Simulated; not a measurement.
Someone proposes this structure and relaxes it. [Si(OH)4]+ (intended: bonds 4 H–O, 4 O–Si), reference geometry (rough parent molecule geometry).

```xyz
9

O      0.7073     1.1927    -0.8467
Si     0.0000     0.0000     0.0000
O     -1.0380     0.7117     1.0274
O     -0.6744    -1.0036    -1.0852
O      1.0051    -0.9008     0.9044
H      0.9875     1.9751    -0.3813
H     -1.4025     0.1914     1.7372
H     -1.1433    -0.6254    -1.8230
H      1.5583    -1.5411     0.4670
```
Charge +1, spin multiplicity 2.

Method: PBE0/def2-TZVP, unrestricted as run.

After 17 energy evaluations the energy has fallen by 61.2 kJ/mol and the intended bonds are there. The end point (C2): minimum.

Final geometry:
```xyz
9

O      0.7084     1.2249    -0.8426
Si     0.1365     0.0233     0.0046
O     -1.2380     0.4675     0.8592
O     -0.9545    -0.8412    -0.9331
O      1.0172    -0.9308     0.9007
H      1.4592     1.7938    -0.6556
H     -1.6003    -0.1404     1.5295
H     -1.4529    -0.3800    -1.6325
H      1.9244    -1.2170     0.7696
```

At the end point <S²> = 0.76. Bonds are judged by distance (1.2 times the sum of covalent radii, 1.32 for bridging hydrogen, 1.5 where pieces are held stiffly; atoms across a flat four-ring of two O, N, S or halogen bridges, and doubly bridged s-block atoms, are not joined).
